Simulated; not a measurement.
Born–Oppenheimer molecular dynamics of BFH₄O₂ (8 atoms, charge 0, multiplicity 1). It starts at the highest image of a converged band. Of that band: Neighbouring images differ by up to 1.8 eV, so the band resolves the path poorly. A vibrational analysis at the climbing image gives 2 clearly imaginary modes (1671i, 200i cm⁻¹): a point of higher order. A lower path may pass nearby, or the ends, which weren't checked, may share the extra mode.

Method: RKS BHLYP-D4/6-31G*.

```
ensemble                      : NVE (velocity Verlet)
time step                     : 0.5 fs
steps asked                   : 200
starting velocities drawn for : 300 K
seed                          : 4305
```

Frames 0.5 fs apart, positions in Å, forces in eV/Å.

Velocities at 75 fs (Å/ps):

```
B -6.31 -12.14 -20.13
O 3.44 -6.06 12.62
H -19.45 -35.20 -43.16
O 0.98 3.93 0.51
H -50.67 -25.93 40.62
F 3.52 0.53 4.29
H 6.92 119.30 -22.75
H -5.64 95.72 -48.19
```

```xyz
8
Properties=species:S:1:pos:R:3:forces:R:3 time_fs=75 energy_less_start_eV=-2.126 T=3044
B 0.013 -0.260 0.181 -3.60 0.43 1.76
O 0.094 -0.549 1.537 0.73 -0.30 -1.16
H -0.697 -0.998 1.832 -0.14 0.28 0.11
O 1.056 -0.178 -0.608 -0.05 0.31 -0.79
H 1.587 -0.699 -0.048 2.57 -0.76 0.38
F -1.238 -0.082 -0.267 0.50 0.04 -0.31
H 0.069 7.825 -1.310 0.02 0.79 -1.35
H 0.081 8.219 -1.986 -0.02 -0.79 1.35
8
Properties=species:S:1:pos:R:3:forces:R:3 time_fs=75.5 energy_less_start_eV=-2.057 T=2953
B 0.010 -0.266 0.172 -3.41 0.54 2.33
O 0.096 -0.552 1.543 0.24 -0.49 -1.54
H -0.707 -1.015 1.810 0.23 0.46 0.10
O 1.056 -0.176 -0.608 0.30 -0.04 -0.54
H 1.564 -0.713 -0.027 2.40 -0.51 0.08
F -1.236 -0.082 -0.265 0.23 0.03 -0.43
H 0.072 7.886 -1.323 0.01 0.78 -1.41
H 0.078 8.266 -2.008 -0.01 -0.78 1.41
8
Properties=species:S:1:pos:R:3:forces:R:3 time_fs=76 energy_less_start_eV=-1.992 T=2869
B 0.005 -0.271 0.162 -3.08 0.64 2.82
O 0.098 -0.555 1.549 -0.24 -0.68 -1.89
H -0.716 -1.031 1.789 0.58 0.64 0.11
O 1.056 -0.174 -0.608 0.72 -0.53 -0.12
H 1.548 -0.728 -0.006 2.08 -0.09 -0.37
F -1.234 -0.081 -0.262 -0.06 0.03 -0.55
H 0.076 7.948 -1.339 0.00 0.67 -1.27
H 0.075 8.311 -2.027 0.00 -0.67 1.27
8
Properties=species:S:1:pos:R:3:forces:R:3 time_fs=76.5 energy_less_start_eV=-1.923 T=2780
B 0.000 -0.277 0.153 -2.63 0.72 3.23
O 0.100 -0.559 1.555 -0.68 -0.86 -2.22
H -0.724 -1.046 1.768 0.88 0.78 0.17
O 1.057 -0.172 -0.608 1.10 -1.06 0.37
H 1.536 -0.744 0.014 1.72 0.38 -0.87
F -1.232 -0.081 -0.260 -0.39 0.04 -0.68
H 0.079 8.012 -1.358 -0.01 0.47 -0.95
H 0.072 8.354 -2.043 0.01 -0.47 0.95
8
Properties=species:S:1:pos:R:3:forces:R:3 time_fs=77 energy_less_start_eV=-1.842 T=2676
B -0.005 -0.283 0.145 -2.07 0.78 3.58
O 0.101 -0.562 1.560 -1.03 -0.99 -2.54
H -0.730 -1.059 1.748 1.09 0.88 0.27
O 1.058 -0.171 -0.608 1.38 -1.55 0.83
H 1.529 -0.758 0.032 1.38 0.83 -1.33
F -1.230 -0.081 -0.259 -0.74 0.06 -0.82
H 0.083 8.078 -1.380 -0.01 0.21 -0.45
H 0.069 8.397 -2.057 0.01 -0.21 0.45
8
Properties=species:S:1:pos:R:3:forces:R:3 time_fs=77.5 energy_less_start_eV=-1.749 T=2556
B -0.011 -0.288 0.138 -1.43 0.83 3.86
O 0.103 -0.566 1.565 -1.28 -1.08 -2.84
H -0.733 -1.069 1.728 1.19 0.92 0.40
O 1.059 -0.169 -0.608 1.54 -1.96 1.23
H 1.525 -0.770 0.046 1.09 1.20 -1.69
F -1.229 -0.080 -0.257 -1.12 0.09 -0.95
H 0.086 8.143 -1.403 0.01 -0.09 0.20
H 0.067 8.438 -2.070 -0.01 0.09 -0.20
8
Properties=species:S:1:pos:R:3:forces:R:3 time_fs=78 energy_less_start_eV=-1.650 T=2429
B -0.018 -0.293 0.132 -0.72 0.86 4.09
O 0.104 -0.569 1.570 -1.42 -1.10 -3.14
H -0.733 -1.078 1.709 1.19 0.89 0.55
O 1.060 -0.168 -0.607 1.57 -2.27 1.53
H 1.523 -0.780 0.057 0.88 1.48 -1.94
F -1.227 -0.080 -0.255 -1.51 0.13 -1.09
H 0.090 8.209 -1.425 0.04 -0.36 0.88
H 0.064 8.480 -2.083 -0.04 0.36 -0.88
8
Properties=species:S:1:pos:R:3:forces:R:3 time_fs=78.5 energy_less_start_eV=-1.562 T=2317
B -0.024 -0.298 0.126 0.03 0.89 4.27
O 0.105 -0.573 1.574 -1.43 -1.05 -3.41
H -0.731 -1.084 1.691 1.07 0.79 0.71
O 1.062 -0.167 -0.606 1.50 -2.46 1.73
H 1.524 -0.786 0.063 0.73 1.65 -2.08
F -1.226 -0.080 -0.254 -1.90 0.18 -1.22
H 0.093 8.273 -1.445 0.07 -0.54 1.42
H 0.061 8.523 -2.098 -0.07 0.54 -1.42
8
Properties=species:S:1:pos:R:3:forces:R:3 time_fs=79 energy_less_start_eV=-1.502 T=2240
B -0.031 -0.303 0.122 0.78 0.90 4.42
O 0.106 -0.577 1.577 -1.34 -0.93 -3.66
H -0.726 -1.089 1.675 0.85 0.63 0.88
O 1.063 -0.166 -0.605 1.33 -2.54 1.82
H 1.526 -0.788 0.064 0.65 1.72 -2.10
F -1.225 -0.079 -0.252 -2.28 0.23 -1.35
H 0.097 8.337 -1.462 0.10 -0.58 1.64
H 0.058 8.568 -2.117 -0.10 0.58 -1.64
8
Properties=species:S:1:pos:R:3:forces:R:3 time_fs=79.5 energy_less_start_eV=-1.478 T=2209
B -0.037 -0.308 0.118 1.51 0.91 4.52
O 0.107 -0.581 1.580 -1.13 -0.76 -3.89
H -0.719 -1.092 1.661 0.53 0.41 1.03
O 1.065 -0.166 -0.604 1.08 -2.51 1.80
H 1.530 -0.786 0.060 0.65 1.68 -2.01
F -1.224 -0.079 -0.251 -2.64 0.28 -1.46
H 0.101 8.399 -1.475 0.10 -0.47 1.44
H 0.054 8.613 -2.140 -0.10 0.47 -1.44
8
Properties=species:S:1:pos:R:3:forces:R:3 time_fs=80 energy_less_start_eV=-1.481 T=2212
B -0.043 -0.312 0.116 2.20 0.90 4.60
O 0.107 -0.586 1.583 -0.85 -0.53 -4.08
H -0.710 -1.094 1.650 0.14 0.14 1.17
O 1.067 -0.167 -0.603 0.74 -2.37 1.67
H 1.536 -0.780 0.052 0.72 1.53 -1.80
F -1.224 -0.079 -0.250 -2.95 0.33 -1.57
H 0.105 8.459 -1.484 0.07 -0.27 0.91
H 0.051 8.660 -2.166 -0.07 0.27 -0.91
8
Properties=species:S:1:pos:R:3:forces:R:3 time_fs=80.5 energy_less_start_eV=-1.494 T=2227
B -0.049 -0.317 0.115 2.82 0.89 4.65
O 0.108 -0.590 1.585 -0.52 -0.29 -4.23
H -0.702 -1.095 1.642 -0.29 -0.14 1.29
O 1.070 -0.167 -0.601 0.32 -2.10 1.41
H 1.543 -0.770 0.039 0.87 1.26 -1.47
F -1.223 -0.078 -0.249 -3.21 0.38 -1.65
H 0.110 8.520 -1.491 0.02 -0.05 0.20
H 0.047 8.707 -2.194 -0.02 0.05 -0.20
```

Of the whole run (100 fs, mean temperature of the second half 2814 K): The conserved energy stayed within 0.4 meV per atom of its start (net change 0.18 meV per atom), so the integration is sound. The kinetic energy rose, since the run started high on the potential surface and went downhill. It ends in pieces (BFH2O2 + H2), so much of that is their flight and rotation, not heat. A run of 0.1 ps of so small a system gives no equilibrium averages. The orbitals stay closed-shell, which can raise the energy where a bond breaks towards radicals; this wasn't checked here.

The run took 5.7 min on 1 thread of Arm Neoverse V2, with other jobs on the host, peak memory 0.11 GiB.
